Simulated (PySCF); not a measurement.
Members of one family of related compounds. Computed with TDDFT PBE0/def2-SVPD, vertical, gas phase, core orbitals frozen in the response in PySCF. Geometries: PBE0-D3(BJ)/def2-SVP; one conformer of each isolated species. Triplets are in the Tamm–Dancoff approximation. Atoms past krypton carry core potentials; spin–orbit coupling is left out.

Question: Rank by computed HOMO–LUMO gap, lowest first.
A. Ti(C5H4Me)Me3, `C[c-]12->[Ti+]345([CH3])([CH3])([CH3])<-[cH]([cH]->3[cH]->41)[cH]->52`
B. Ti(C5H4Me)(NH2)3, `C[c-]12->[Ti+]345([NH2])([NH2])([NH2])<-[cH]([cH]->3[cH]->41)[cH]->52`
C. Ti(C5H4Me)(SMe)3, `C[S][Ti+]1234([S]C)([S]C)<-[cH]5[cH]->1[cH]->2[c-]->3(C)[cH]->45`
D. Ti(C5H4Me)I3, `C[c-]12->[Ti+]345([I])([I])([I])<-[cH]([cH]->3[cH]->41)[cH]->52`

Answer: D (3.81 eV), C (4.47 eV), A (5.78 eV), B (5.99 eV).

```tsv
SMILES	gap (eV)	α (au)	HOMO (eV)	T1 (eV)	LUMO (eV)	S1 mainly
C[c-]12->[Ti+]345([I])([I])([I])<-[cH]([cH]->3[cH]->41)[cH]->52	3.81	213.9	-6.97	2.40	-3.15	H→L+1 (56%)
C[S][Ti+]1234([S]C)([S]C)<-[cH]5[cH]->1[cH]->2[c-]->3(C)[cH]->45	4.47	208.9	-6.58	2.66	-2.11	H-1→L (46%)
C[c-]12->[Ti+]345([CH3])([CH3])([CH3])<-[cH]([cH]->3[cH]->41)[cH]->52	5.78	141.9	-7.02	3.44	-1.24	H-3→L+1 (40%)
C[c-]12->[Ti+]345([NH2])([NH2])([NH2])<-[cH]([cH]->3[cH]->41)[cH]->52	5.99	128.5	-6.48	3.76	-0.49	H→L+1 (39%)
```

H and L stand for HOMO and LUMO.

- `C[c-]12->[Ti+]345([I])([I])([I])<-[cH]([cH]->3[cH]->41)[cH]->52`: for S1 the Löwdin share of titanium is at most 5% in HOMO and 68% in LUMO+1 (ligand-to-metal charge transfer by this measure).
- `C[S][Ti+]1234([S]C)([S]C)<-[cH]5[cH]->1[cH]->2[c-]->3(C)[cH]->45`: for S1 the Löwdin share of titanium is 7% in HOMO-1 and 62% in LUMO (ligand-to-metal charge transfer by this measure).
- `C[c-]12->[Ti+]345([CH3])([CH3])([CH3])<-[cH]([cH]->3[cH]->41)[cH]->52`: for S1 the Löwdin share of titanium is 37% in HOMO-3 and 69% in LUMO+1.
- `C[c-]12->[Ti+]345([NH2])([NH2])([NH2])<-[cH]([cH]->3[cH]->41)[cH]->52`: for S1 the Löwdin share of titanium is at most 12% in HOMO and 70% in LUMO+1 (ligand-to-metal charge transfer by this measure).

Timing: 4 timed runs behind this (TDDFT PBE0/def2-SVPD; inputs of 17 to 29 atoms) needed 54 s to 3.9 min of wall time each, on 2 threads of AMD EPYC 7571 or AMD EPYC 9R45. The hosts were shared, so the times are rough.
